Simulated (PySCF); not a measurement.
PySCF input for GeHFCl₂, SMILES [F][GeH]([Cl])[Cl], ωB97X/def2-TZVPD. The structure is a stationary point at PBE-D3(BJ)/def2-SVP.

```python
import numpy as np
from pyscf import gto, scf, dft, lo
from pyscf.data import radii
from pyscf.prop.polarizability import rks as pol

mol = gto.M(
    atom='''
    Ge    0.33446464   -0.32368013    0.00000000
    F    -0.63776470   -1.77214045    0.00000001
    Cl   -0.19953422    0.79496363   -1.75565879
    Cl   -0.19953422    0.79496364    1.75565879
    H     1.82117718   -0.72173566   -0.00000000
    ''',
    basis='def2-TZVPD',
    charge=0,
    spin=0,
    symmetry=True,
    max_memory=1600,
    verbose=4,
)
mf = dft.RKS(mol, xc='wb97x').density_fit(auxbasis='def2-universal-jkfit')
mf.grids.level = 3
mf.conv_tol = 1e-10
mf.max_cycle = 100
mf.kernel()
mf.analyze()

# [left out here: the lines that compute and print the populations, bond orders and multipoles]
```

Output:

```
PySCF version 2.14.0

[INPUT] verbose = 4
[INPUT] num. atoms = 5
[INPUT] num. electrons = 76
[INPUT] charge = 0
[INPUT] spin (= nelec alpha-beta = 2S) = 0
[INPUT] symmetry True subgroup None
[INPUT] Mole.unit = angstrom
[INPUT] Symbol           X                Y                Z      unit          X                Y                Z       unit  Magmom
[INPUT]  1 Ge     0.334464640000  -0.323680130000   0.000000000000 AA    0.632046567951  -0.611666797664   0.000000000000 Bohr   0.0
[INPUT]  2 F     -0.637764700000  -1.772140450000   0.000000010000 AA   -1.205200614915  -3.348860104763   0.000000018897 Bohr   0.0
[INPUT]  3 Cl    -0.199534220000   0.794963630000  -1.755658790000 AA   -0.377065028279   1.502263539690  -3.317714281285 Bohr   0.0
[INPUT]  4 Cl    -0.199534220000   0.794963640000   1.755658790000 AA   -0.377065028279   1.502263558587   3.317714281285 Bohr   0.0
[INPUT]  5 H      1.821177180000  -0.721735660000   0.000000000000 AA    3.441526094508  -1.363882731732   0.000000000000 Bohr   0.0

nuclear repulsion = 468.998576401105
point group symmetry = Cs
symmetry origin: [-2.98377815e-09 -6.96214889e-09  2.23783359e-09]
symmetry axis x: [1.00000000e+00 8.00441246e-10 6.17931170e-10]
symmetry axis y: [ 8.00441244e-10 -1.00000000e+00  2.71558388e-09]
symmetry axis z: [ 6.17931172e-10 -2.71558388e-09 -1.00000000e+00]
num. orbitals of irrep A' = 116
num. orbitals of irrep A" = 79
number of shells = 69
number of NR pGTOs = 316
number of NR cGTOs = 195
basis = def2-TZVPD
ecp = {}


[settings echo left out]
init E= -3097.54437369321
HOMO (A') = -0.39576086994655  LUMO (A') = -0.0439660677799054  gap/eV = 9.57282
cycle= 1 E= -3097.91478171419  delta_E= -0.37  |g|= 0.994  |ddm|= 1.85
HOMO (A") = -0.414093625623555  LUMO (A') = -0.0385534897637433  gap/eV = 10.21897
cycle= 2 E= -3097.87648523387  delta_E= 0.0383  |g|= 1.26  |ddm|=  1.2
HOMO (A") = -0.440207635148391  LUMO (A') = 0.00463406847489863  gap/eV = 12.10476
cycle= 3 E= -3098.06645942755  delta_E= -0.19  |g|= 0.0887  |ddm|= 0.606
HOMO (A") = -0.446831369552827  LUMO (A') = 0.0154418461585418  gap/eV = 12.57909
cycle= 4 E= -3098.06779341384  delta_E= -0.00133  |g|= 0.045  |ddm|= 0.0786
HOMO (A") = -0.445794684365957  LUMO (A') = 0.0175271154709709  gap/eV = 12.60763
cycle= 5 E= -3098.06808902031  delta_E= -0.000296  |g|= 0.0072  |ddm|= 0.026
HOMO (A") = -0.44500056358483  LUMO (A') = 0.0177758916900463  gap/eV = 12.59279
cycle= 6 E= -3098.06810986537  delta_E= -2.08e-05  |g|= 0.00303  |ddm|= 0.0112
HOMO (A") = -0.445151669177224  LUMO (A') = 0.0179355129533665  gap/eV = 12.60124
cycle= 7 E= -3098.06811287484  delta_E= -3.01e-06  |g|= 0.000681  |ddm|= 0.00426
HOMO (A") = -0.445174251603398  LUMO (A') = 0.0179066918965864  gap/eV = 12.60107
cycle= 8 E= -3098.06811319915  delta_E= -3.24e-07  |g|= 0.000134  |ddm|= 0.00152
HOMO (A") = -0.445174477748396  LUMO (A') = 0.0179214309005963  gap/eV = 12.60148
cycle= 9 E= -3098.06811321815  delta_E= -1.9e-08  |g|= 4.27e-05  |ddm|= 0.000386
HOMO (A") = -0.445179611952187  LUMO (A') = 0.0179185227787752  gap/eV = 12.60154
cycle= 10 E= -3098.06811321892  delta_E= -7.7e-10  |g|= 1.21e-05  |ddm|= 6.81e-05
HOMO (A") = -0.445178745409827  LUMO (A') = 0.0179185166518472  gap/eV = 12.60152
cycle= 11 E= -3098.06811321901  delta_E= -8.73e-11  |g|= 2.48e-06  |ddm|= 2.52e-05
HOMO (A") = -0.445179160384779  LUMO (A') = 0.0179184066568771  gap/eV = 12.60153
Extra cycle  E= -3098.068113219  delta_E= 6.37e-12  |g|= 1.72e-06  |ddm|= 4.78e-06
converged SCF energy = -3098.068113219
**** SCF Summaries ****
Total Energy =                       -3098.068113219000224
Nuclear Repulsion Energy =             468.998576401105083
One-electron Energy =                -5239.830001994380837
Two-electron Energy =                 1672.763312374275074
Two-electron Coulomb Energy =         1819.266574331413494
DFT Exchange-Correlation Energy =     -146.503261957138420
HOMO-LUMO gap [eV] =                    12.601526661693329
Wave-function symmetry = A'
occupancy for each irrep:     A'   A"
                              24   14
**** MO energy ****
MO #1 (A' #1), energy= -398.655258091772 occ= 2
MO #2 (A" #1), energy= -101.517560622348 occ= 2
MO #3 (A' #2), energy= -101.517560609421 occ= 2
MO #4 (A' #3), energy= -49.9024940792614 occ= 2
MO #5 (A" #2), energy= -44.4250223096559 occ= 2
MO #6 (A' #4), energy= -44.424698783818 occ= 2
MO #7 (A' #5), energy= -44.4236921486881 occ= 2
MO #8 (A' #6), energy= -24.7391704144062 occ= 2
MO #9 (A" #3), energy= -9.56754657994655 occ= 2
MO #10 (A' #7), energy= -9.56754144132049 occ= 2
MO #11 (A" #4), energy= -7.32677380613324 occ= 2
MO #12 (A' #8), energy= -7.32677086274294 occ= 2
MO #13 (A" #5), energy= -7.32008984631101 occ= 2
MO #14 (A' #9), energy= -7.32008981230596 occ= 2
MO #15 (A' #10), energy= -7.31995932234205 occ= 2
MO #16 (A" #6), energy= -7.31995843868034 occ= 2
MO #17 (A' #11), energy= -6.41842241003524 occ= 2
MO #18 (A" #7), energy= -4.59446025864377 occ= 2
[...]
pop of  0 Ge 4s           1.03223
pop of  0 Ge 5s           0.00760
pop of  0 Ge 6s           0.00088
pop of  0 Ge 7s           0.00074
pop of  0 Ge 2px          1.99995
pop of  0 Ge 2py          1.99995
pop of  0 Ge 2pz          1.99995
pop of  0 Ge 3px          1.99980
pop of  0 Ge 3py          1.99977
pop of  0 Ge 3pz          1.99977
pop of  0 Ge 4px          0.71336
pop of  0 Ge 4py          0.49526
pop of  0 Ge 4pz          0.56311
pop of  0 Ge 5px          0.01233
pop of  0 Ge 5py          0.01184
pop of  0 Ge 5pz          0.01343
pop of  0 Ge 6px          0.00035
pop of  0 Ge 6py          0.00025
pop of  0 Ge 6pz          0.00038
pop of  0 Ge 3dxy         1.99933
pop of  0 Ge 3dyz         1.99951
pop of  0 Ge 3dz^2        1.99935
pop of  0 Ge 3dxz         1.99952
pop of  0 Ge 3dx2-y2      1.99950
pop of  0 Ge 4dxy         0.00516
pop of  0 Ge 4dyz         0.00779
pop of  0 Ge 4dz^2        0.00685
pop of  0 Ge 4dxz         0.00451
pop of  0 Ge 4dx2-y2      0.00755
pop of  0 Ge 5dxy         0.00133
pop of  0 Ge 5dyz         0.00236
pop of  0 Ge 5dz^2        0.00194
pop of  0 Ge 5dxz         0.00188
pop of  0 Ge 5dx2-y2      0.00237
pop of  0 Ge 6dxy         0.00051
pop of  0 Ge 6dyz         0.00083
pop of  0 Ge 6dz^2        0.00074
pop of  0 Ge 6dxz         0.00031
pop of  0 Ge 6dx2-y2      0.00041
pop of  0 Ge 7dxy         0.00017
pop of  0 Ge 7dyz         0.00024
pop of  0 Ge 7dz^2        0.00036
pop of  0 Ge 7dxz         0.00033
pop of  0 Ge 7dx2-y2      0.00023
pop of  0 Ge 4f-3         0.00149
pop of  0 Ge 4f-2         0.00140
pop of  0 Ge 4f-1         0.00192
pop of  0 Ge 4f+0         0.00194
pop of  0 Ge 4f+1         0.00081
pop of  0 Ge 4f+2         0.00103
pop of  0 Ge 4f+3         0.00086
pop of  1 F 1s            1.99997
pop of  1 F 2s            1.87485
pop of  1 F 3s            0.00285
pop of  1 F 4s            0.00071
pop of  1 F 5s            0.00036
pop of  1 F 6s            0.00018
pop of  1 F 2px           1.87790
pop of  1 F 2py           1.78322
pop of  1 F 2pz           1.93746
pop of  1 F 3px           0.00326
pop of  1 F 3py           0.00160
pop of  1 F 3pz           0.00333
pop of  1 F 4px           0.00093
pop of  1 F 4py           0.00098
pop of  1 F 4pz           0.00087
pop of  1 F 5px           0.00070
pop of  1 F 5py           0.00053
pop of  1 F 5pz           0.00087
pop of  1 F 3dxy          0.00262
pop of  1 F 3dyz          0.00113
pop of  1 F 3dz^2         0.00093
pop of  1 F 3dxz          0.00060
pop of  1 F 3dx2-y2       0.00185
pop of  1 F 4dxy          0.00101
pop of  1 F 4dyz          0.00043
pop of  1 F 4dz^2         0.00038
pop of  1 F 4dxz          0.00026
pop of  1 F 4dx2-y2       0.00065
pop of  1 F 5dxy          0.00036
pop of  1 F 5dyz          0.00018
pop of  1 F 5dz^2         0.00021
pop of  1 F 5dxz          0.00011
pop of  1 F 5dx2-y2       0.00019
pop of  1 F 4f-3          0.00004
pop of  1 F 4f-2          0.00002
pop of  1 F 4f-1          0.00003
pop of  1 F 4f+0          0.00001
pop of  1 F 4f+1          0.00001
pop of  1 F 4f+2          0.00000
pop of  1 F 4f+3          0.00007
pop of  2 Cl 1s           1.99999
pop of  2 Cl 2s           1.99973
pop of  2 Cl 3s           1.87064
pop of  2 Cl 4s           0.00193
pop of  2 Cl 5s           0.00055
pop of  2 Cl 6s           0.00016
pop of  2 Cl 2px          1.99993
pop of  2 Cl 2py          1.99993
pop of  2 Cl 2pz          1.99992
pop of  2 Cl 3px          1.91357
pop of  2 Cl 3py          1.81599
pop of  2 Cl 3pz          1.63917
pop of  2 Cl 4px          0.00216
pop of  2 Cl 4py          0.00179
pop of  2 Cl 4pz          0.00270
pop of  2 Cl 5px          0.00036
pop of  2 Cl 5py          0.00039
pop of  2 Cl 5pz          0.00041
pop of  2 Cl 6px          0.00025
pop of  2 Cl 6py          0.00024
pop of  2 Cl 6pz          0.00016
pop of  2 Cl 7px          0.00006
pop of  2 Cl 7py          0.00009
pop of  2 Cl 7pz          0.00012
pop of  2 Cl 3dxy         0.00154
pop of  2 Cl 3dyz         0.00710
pop of  2 Cl 3dz^2        0.00532
pop of  2 Cl 3dxz         0.00343
pop of  2 Cl 3dx2-y2      0.00152
pop of  2 Cl 4dxy         0.00031
pop of  2 Cl 4dyz         0.00055
pop of  2 Cl 4dz^2        0.00070
pop of  2 Cl 4dxz         0.00061
pop of  2 Cl 4dx2-y2      0.00028
pop of  2 Cl 5dxy         0.00014
pop of  2 Cl 5dyz         0.00022
pop of  2 Cl 5dz^2        0.00025
pop of  2 Cl 5dxz         0.00022
pop of  2 Cl 5dx2-y2      0.00015
pop of  2 Cl 4f-3         0.00003
pop of  2 Cl 4f-2         0.00021
pop of  2 Cl 4f-1         0.00042
pop of  2 Cl 4f+0         0.00022
pop of  2 Cl 4f+1         0.00018
pop of  2 Cl 4f+2         0.00020
pop of  2 Cl 4f+3         0.00004
pop of  3 Cl 1s           1.99999
pop of  3 Cl 2s           1.99973
pop of  3 Cl 3s           1.87064
pop of  3 Cl 4s           0.00193
pop of  3 Cl 5s           0.00055
pop of  3 Cl 6s           0.00016
pop of  3 Cl 2px          1.99993
pop of  3 Cl 2py          1.99993
pop of  3 Cl 2pz          1.99992
pop of  3 Cl 3px          1.91357
pop of  3 Cl 3py          1.81599
pop of  3 Cl 3pz          1.63917
pop of  3 Cl 4px          0.00216
pop of  3 Cl 4py          0.00179
pop of  3 Cl 4pz          0.00270
pop of  3 Cl 5px          0.00036
pop of  3 Cl 5py          0.00039
pop of  3 Cl 5pz          0.00041
pop of  3 Cl 6px          0.00025
pop of  3 Cl 6py          0.00024
pop of  3 Cl 6pz          0.00016
pop of  3 Cl 7px          0.00006
pop of  3 Cl 7py          0.00009
pop of  3 Cl 7pz          0.00012
pop of  3 Cl 3dxy         0.00154
pop of  3 Cl 3dyz         0.00710
pop of  3 Cl 3dz^2        0.00532
pop of  3 Cl 3dxz         0.00343
pop of  3 Cl 3dx2-y2      0.00152
pop of  3 Cl 4dxy         0.00031
pop of  3 Cl 4dyz         0.00055
pop of  3 Cl 4dz^2        0.00070
pop of  3 Cl 4dxz         0.00061
pop of  3 Cl 4dx2-y2      0.00028
pop of  3 Cl 5dxy         0.00014
pop of  3 Cl 5dyz         0.00022
pop of  3 Cl 5dz^2        0.00025
pop of  3 Cl 5dxz         0.00022
pop of  3 Cl 5dx2-y2      0.00015
pop of  3 Cl 4f-3         0.00003
pop of  3 Cl 4f-2         0.00021
pop of  3 Cl 4f-1         0.00042
pop of  3 Cl 4f+0         0.00022
pop of  3 Cl 4f+1         0.00018
pop of  3 Cl 4f+2         0.00020
pop of  3 Cl 4f+3         0.00004
pop of  4 H 1s            1.03491
pop of  4 H 2s            0.00495
pop of  4 H 3s            0.00081
pop of  4 H 2px           0.00334
pop of  4 H 2py           0.00084
pop of  4 H 2pz           0.00071
pop of  4 H 3px           0.00069
pop of  4 H 3py           0.00093
pop of  4 H 3pz           0.00130
 [note: PySCF takes these on meta-Lowdin orbitals]
 ** Mulliken atomic charges  **
charge of    0Ge =      1.09791
charge of    1F =     -0.50168
charge of    2Cl =     -0.27387
charge of    3Cl =     -0.27387
charge of    4H =     -0.04849
Dipole moment(X, Y, Z, Debye):  1.93014,  0.22525, -0.00000
Mulliken charges [ 0.9184 -0.342  -0.31   -0.31    0.0437] spin [0. 0. 0. 0. 0.]
lowdin charges [ 0.1385 -0.3662  0.1322  0.1322 -0.0368] spin [0. 0. 0. 0. 0.]
meta_lowdin charges [ 1.0979 -0.5017 -0.2739 -0.2739 -0.0485] spin [0. 0. 0. 0. 0.]
IAO charges [ 1.167  -0.5173 -0.2861 -0.2861 -0.0774] spin [0. 0. 0. 0. 0.]
bond order Ge1-F2: Mayer 0.867, Wiberg (Lowdin) 1.591
bond order Ge1-Cl3: Mayer 0.978, Wiberg (Lowdin) 1.825
bond order F2-Cl3: Mayer 0.017, Wiberg (Lowdin) 0.207
bond order Ge1-Cl4: Mayer 0.978, Wiberg (Lowdin) 1.825
bond order F2-Cl4: Mayer 0.017, Wiberg (Lowdin) 0.207
bond order Cl3-Cl4: Mayer 0.021, Wiberg (Lowdin) 0.251
bond order Ge1-H5: Mayer 0.918, Wiberg (Lowdin) 0.821
bond order F2-H5: Mayer 0.015, Wiberg (Lowdin) 0.137
bond order Cl3-H5: Mayer 0.022, Wiberg (Lowdin) 0.146
bond order Cl4-H5: Mayer 0.022, Wiberg (Lowdin) 0.146
dipole / D [ 1.9301  0.2253 -0.    ] traceless quadrupole (Buckingham) / D A [[ 3.4639 -3.4998  0.    ]
 [-3.4998 -3.0302  0.    ]
 [ 0.      0.     -0.4337]]
ESP charges [ 0.2105 -0.1809 -0.0709 -0.0709  0.1123]
Isotropic polarizability 57.4192653007
Polarizability anisotropy 15.3790001622
 [note: both in bohr^3. PySCF forms this anisotropy from the diagonal elements alone; the xy element is -2.912 in this frame, so the rotationally invariant anisotropy is larger]
```

Self-consistency was reached.
